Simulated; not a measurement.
A set of 12 reactions (redistribution), with CCSD(T)/CBS values in kJ/mol:

```
                                                                     reaction      ΔE
                                `CB(N)O` + `CC[Si]SC` → `CSB(C)N` + `CC[Si]O`    24.4
`CO[SiH2][AlH2]` + `[CH3][AlH][GeH3]` → `CO[SiH2][AlH][CH3]` + `[AlH2][GeH3]`     4.6
`C[O][Y]([NH2])[NH2]` + `[CH3][GeH3]` → `[CH3][Y]([NH2])[NH2]` + `C[O][GeH3]`   167.4
                      `CO[SiH](F)[Se]C` + `BC#C` → `C#C[SiH](F)OC` + `B[Se]C`   -29.5
                  `BN=C=N` + `C#C[SiH2][GaH2]` → `BC#C` + `N=C=N[SiH2][GaH2]`    27.5
  `C[SiH2]C[S][AlH2]` + `[SiH3][SiH2]S` → `[AlH2][SiH2][SiH3]` + `C[SiH2]CSS`   156.7
               `FBO[SiH3]` + `[SH][GeH2][Cl]` → `FB(S)O[SiH3]` + `[Cl][GeH3]`    -8.1
 `F[CH2][GeH]([F])[SiH3]` + `C[BH][AlH2]` → `[F][GeH]([AlH2])[SiH3]` + `CBCF`   -91.3
 `[CH3][Al]([NH2])[SH]` + `N[SiH](N)S` → `[NH2][Al]([SH])[SH]` + `C[SiH](N)N`   -38.5
      `O=C=N[SiH](F)Cl` + `C=C[SiH](C)S` → `C[Si](F)(Cl)N=C=O` + `C=C[SiH2]S`   -11.3
                `CN(C)P` + `O[SiH2][SiH2]CCl` → `P[SiH2]CCl` + `CN(C)[SiH2]O`  -117.2
                          `CO[SiH](F)[Se]C` + `BC` → `B[SiH](F)OC` + `C[Se]C`   140.5
```

Computed with an electronic-structure code on PBE0-D4/def2-TZVP structures; ΔE is electronic, products minus reactants. CBS: MP2 limit from def2 TZ/QZ plus the TZ coupled-cluster correction, frozen cores. This one scheme is used for every species. DFT in def2-TZVPP. B3LYP here is the variant with VWN-RPA as its local correlation; programs differ in this. def2 core potentials past Kr. For Ga, Ge, Se, Y outer-core shells are correlated without core-valence functions, which leaves a few kJ/mol of doubt a bond. Scalar relativity is left out up to krypton. Each species was taken in one conformer, which may not be the lowest.

Question: Give the mean, mean absolute and largest difference (level minus CCSD(T)/CBS, kJ/mol) for: B3LYP-D4, ωB97X-V, ωB97M-V, B2PLYP, r2SCAN, PBE0, B3LYP, HF/def2-TZVPP, MP2/def2-TZVPP, SCS-MP2/def2-TZVPP, CCSD/def2-TZVPP, CCSD(T)/def2-TZVPP, HF/def2-QZVPP, MP2/CBS(def2). (An estimate is asked.)

Answer: The calculation gave: 
```csv
level,mean,mean absolute,largest
B3LYP-D4,0.0,3.5,-12.7
ωB97X-V,-0.8,2.9,5.9
ωB97M-V,0.1,2.4,5.3
B2PLYP,-0.2,1.5,-3.5
r2SCAN,0.0,3.4,6.1
PBE0,-0.1,4.0,-12.5
B3LYP,-0.5,3.9,-13.9
HF/def2-TZVPP,-0.9,4.5,9.3
MP2/def2-TZVPP,0.9,3.0,14.3
SCS-MP2/def2-TZVPP,0.0,2.5,7.9
CCSD/def2-TZVPP,-1.1,1.9,-7.4
CCSD(T)/def2-TZVPP,-0.9,1.8,-6.2
HF/def2-QZVPP,-0.8,4.5,9.9
MP2/CBS(def2),1.8,3.6,14.3
```

The largest T1 diagnostic in the set is 0.017, for `BN=C=N` (customary mark 0.02).

CCSD(T)/CBS is a level of theory with its own doubt, and the functionals carry their triple-zeta basis error, so these figures describe this set and don't rank the functionals.

Wall times of runs on species here (5 to 14 atoms): PBE0-D4/def2-TZVPP single point (46 runs), 1 to 8.5 s each on 2 to 4 threads, plus one NVIDIA H100 GPU for 2 of the runs; wB97X-V/def2-TZVPP single point (46 runs), 2.8 to 30 s each on 2 to 4 threads, plus one NVIDIA H100 GPU for 2 of the runs; MP2/def2-QZVPP single point (41 runs), 3.1 s to 19 min each on 2 to 4 threads, plus one NVIDIA H100 GPU for 4 of the runs; PBE0-D4/def2-TZVP vibrational analysis (38 runs), 14 s to 7 min each on 2 to 4 threads, plus one NVIDIA H100 GPU for 2 of the runs. They ran on various AMD EPYC, Arm Neoverse and Intel Xeon processors (where recorded). Some hosts and some GPUs were shared, so the times are rough. The program was a development build.
